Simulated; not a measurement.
Question: Coulomb parameter of the 5d shell of the osmium ion Os2+ in the model configuration [Xe] 4f14 5d5 6p1, as a second difference U = [E(n + 1) + E(n - 1) - 2 E(n)] / (1)^2 with all orbitals relaxed. "Bare": the charge of the atom changes with n. "Screened": the 6p shell takes up the change at fixed total charge, which measures U(5d,5d) + U(6p,6p) - 2 U(5d,6p). All-electron calculation, scalar-relativistic Kohn-Sham, r2SCAN, spin-unpolarised, spherical densities, finite nucleus; meta-GGA in the generalised Kohn-Sham scheme; Fermi nuclear charge, rms radius 5.4126 fm. Program: a radial shooting solver on a logarithmic mesh with Libxc functionals. Estimate both.

Answer: U(bare) = 11.652 eV, U(screened by 6p) = 1.895 eV, against the Slater integral F0(5d,5d) = 15.122 eV with frozen orbitals.

Time and hardware: 5 timed runs behind this needed 0.16 to 0.2 s of wall time each (median 0.18 s), on one thread of Arm Neoverse N1. The hosts were shared with other jobs, which can slow a run.
